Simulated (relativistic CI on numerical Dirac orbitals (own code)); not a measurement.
**Bh⁸⁺: computed level list**

Computed by Dirac-Coulomb-Breit CI, separate exchange-only KLI orbitals for each configuration, model QED (radiative potential, 1s self-energy scaled to tabulated hydrogen-like ionisation energies), unscaled Slater integrals (own radial code, finite nucleus).

CI space (outside the closed core [Xe] 4f14 5d10): 5f¹³6s²6p⁶, 5f¹⁴6s²6p⁵, 5f¹³6s²6p⁵6d, 5f¹²6s²6p⁶6d, 5f¹³6s²6p⁵6f, 5f¹⁴6s6p⁶, 5f¹²6s²6p⁶7s, 5f¹³6s²6p⁵7s, 5f¹²6s²6p⁶5g, 5f¹³6s6p⁶6d, 5f¹³6s²6p⁵6g, 5f¹²6s²6p⁶7p, 5f¹³6s²6p⁵7p, 5f¹³6s6p⁶6f, 5f¹²6s²6p⁶6f, 5f¹¹6s²6p⁶6d7p, 5f¹²6s²6p⁶7d, 5f¹²6s²6p⁶8s, 5f¹³6s²6p⁵7d, 5f¹¹6s²6p⁶7s², 5f¹¹6s²6p⁵6d7s², 5f¹⁰6s²6p⁶6d7s², 5f¹¹6s²6p⁵6f7s². Double excitations out of closed p, d and f shells are left out; levels of such configurations are missing from the list, as are those of other unlisted configurations, and high levels can miss mixing partners.

The lowest level is 5f¹⁴6s²6p⁵ ²P°3/2, with 100 % of that term; Hund's rules for 5f¹⁴6s²6p⁵ give ²P° with J = 3/2, in agreement.

```csv
No.,Configuration,Term,J,E (cm⁻¹),%,jj configuration (%)
1,5f¹⁴6s²6p⁵,²P°,3/2,0,100,6p3/2^3 (100)
2,5f¹³6s²6p⁶,²F°,7/2,16697,100,5f7/2^7 (100)
3,5f¹³6s²6p⁶,²F°,5/2,48966,100,5f5/2^5 5f7/2^8 (100)
4,5f¹⁴6s²6p⁵,²P°,1/2,256558,100,6p1/2 6p3/2^4 (100)
5,5f¹³6s²6p⁵6d,⁴D,7/2,321605,63,5f7/2^7 6p3/2^3 6d3/2 (95)
6,5f¹³6s²6p⁵6d,²G,7/2,330583,32,5f7/2^7 6p3/2^3 6d3/2 (88)
7,5f¹³6s²6p⁵6d,⁴P,5/2,331615,43,5f7/2^7 6p3/2^3 6d3/2 (89)
8,5f¹³6s²6p⁵6d,⁴G,9/2,332337,38,5f7/2^7 6p3/2^3 6d3/2 (89)
9,5f¹³6s²6p⁵6d,²P,3/2,335213,42,5f7/2^7 6p3/2^3 6d3/2 (95)
10,5f¹³6s²6p⁵6d,²F,5/2,336657,27,5f7/2^7 6p3/2^3 6d3/2 (88)
11,5f¹³6s²6p⁵6d,⁴H,11/2,338545,33,5f7/2^7 6p3/2^3 6d3/2 (92)
12,5f¹³6s²6p⁵6d,⁴D,7/2,339371,31,5f7/2^7 6p3/2^3 6d3/2 (90)
13,5f¹³6s²6p⁵6d,²I,13/2,340294,47,5f7/2^7 6p3/2^3 6d3/2 (95)
14,5f¹³6s²6p⁵6d,²G,9/2,341651,25,5f7/2^7 6p3/2^3 6d3/2 (89)
15,5f¹³6s²6p⁵6d,⁴F,9/2,343661,46,5f7/2^7 6p3/2^3 6d3/2 (81)
16,5f¹³6s²6p⁵6d,²S,1/2,348562,41,5f7/2^7 6p3/2^3 6d3/2 (93)
17,5f¹³6s²6p⁵6d,⁴G,11/2,349975,49,5f7/2^7 6p3/2^3 6d3/2 (88)
18,5f¹³6s²6p⁵6d,⁴I,15/2,352893,97,5f7/2^7 6p3/2^3 6d5/2 (97)
19,5f¹³6s²6p⁵6d,²G,7/2,353728,33,5f7/2^7 6p3/2^3 6d3/2 (68)
20,5f¹³6s²6p⁵6d,²D,5/2,356622,22,5f7/2^7 6p3/2^3 6d5/2 (50)
21,5f¹³6s²6p⁵6d,⁴G,11/2,357004,50,5f7/2^7 6p3/2^3 6d5/2 (85)
22,5f¹³6s²6p⁵6d,²D,3/2,357233,33,5f7/2^7 6p3/2^3 6d5/2 (73)
23,5f¹³6s²6p⁵6d,⁴G,5/2,357663,41,5f5/2^5 5f7/2^8 6p3/2^3 6d3/2 (83)
24,5f¹³6s²6p⁵6d,⁴H,13/2,357896,81,5f7/2^7 6p3/2^3 6d5/2 (91)
25,5f¹³6s²6p⁵6d,⁴F,9/2,358456,47,5f7/2^7 6p3/2^3 6d5/2 (91)
26,5f¹³6s²6p⁵6d,²H,11/2,358728,58,5f7/2^7 6p3/2^3 6d5/2 (87)
27,5f¹³6s²6p⁵6d,²F,5/2,359263,26,5f7/2^7 6p3/2^3 6d5/2 (64)
28,5f¹³6s²6p⁵6d,²F,7/2,360473,33,5f7/2^7 6p3/2^3 6d5/2 (80)
29,5f¹³6s²6p⁵6d,⁴D,3/2,360814,24,5f5/2^5 5f7/2^8 6p3/2^3 6d3/2 (49)
30,5f¹³6s²6p⁵6d,²D,3/2,362486,43,5f7/2^7 6p3/2^3 6d3/2 (73)
31,5f¹³6s²6p⁵6d,²F,5/2,363144,31,5f7/2^7 6p3/2^3 6d3/2 (59)
32,5f¹³6s²6p⁵6d,⁴G,7/2,364498,35,5f5/2^5 5f7/2^8 6p3/2^3 6d3/2 (83)
33,5f¹³6s²6p⁵6d,²P,1/2,364646,48,5f7/2^7 6p3/2^3 6d5/2 (67)
34,5f¹²(3H)6d,⁴F,9/2,365164,38,5f7/2^6 6d3/2 (49)
35,5f¹³6s²6p⁵6d,²F,7/2,367382,52,5f7/2^7 6p3/2^3 6d5/2 (68)
36,5f¹³6s²6p⁵6d,⁴G,5/2,368465,34,5f5/2^5 5f7/2^8 6p3/2^3 6d3/2 (83)
37,5f¹³6s²6p⁵6d,⁴H,9/2,368630,35,5f5/2^5 5f7/2^8 6p3/2^3 6d3/2 (82)
38,5f¹³6s²6p⁵6d,⁴F,3/2,369443,32,5f5/2^5 5f7/2^8 6p3/2^3 6d3/2 (66)
39,5f¹²(3H)6d,²K,15/2,374427,51,5f7/2^6 6d3/2 (95)
40,5f¹²(3H)6d,⁴G,11/2,374752,20,5f7/2^6 6d3/2 (61)
41,5f¹³6s²6p⁵6d,²G,9/2,375206,33,5f7/2^7 6p3/2^3 6d5/2 (65)
42,5f¹³6s²6p⁵6d,²F,7/2,375398,27,5f5/2^5 5f7/2^8 6p3/2^3 6d3/2 (62)
43,5f¹³6s²6p⁵6d,²P,1/2,375528,61,5f7/2^7 6p3/2^3 6d5/2 (89)
44,5f¹³6s²6p⁵6d,⁴H,13/2,375595,69,5f7/2^7 6p3/2^3 6d5/2 (96)
45,5f¹³6s²6p⁵6d,²H,11/2,379118,24,5f5/2^5 5f7/2^8 6p3/2^3 6d3/2 (49)
```

Energies count from the lowest computed level; ° marks odd parity. Percentages are summed over parent terms; the parents shown are those of the largest component, closed shells are left out there. Filled j subshells are mostly left out of the jj labels.

The mean weight of the leading LS term, summed over parents, in these 45 levels is 47 %, and that of the leading jj configuration (from the same eigenvectors) 81 %, so jj coupling describes them better and the LS labels are nominal.

At this charge configurations can still be misplaced by up to about 7 % of their energy. Levels and lines within the n = 5 or 6 shells can be off by up to 10 % or somewhat more, and those that change n by about 2 %, since core polarisation is missing. Levels that differ in their count of f electrons can be misplaced by several ten thousand cm⁻¹, since the correlation energy of f electrons is missing or only estimated; rates across such gaps can be off by orders of magnitude. The computed lowest level isn't the tabulated ground level, which NIST ASD gives as 5f13 2F°7/2.

LS names give the leading component of a level, which can be under half, so a name can repeat, a term be missing and a line seem to break the LS rules.

The run behind this took 15 s on one thread of AMD EPYC 9R45 (Zen 5). The host was shared with other jobs.
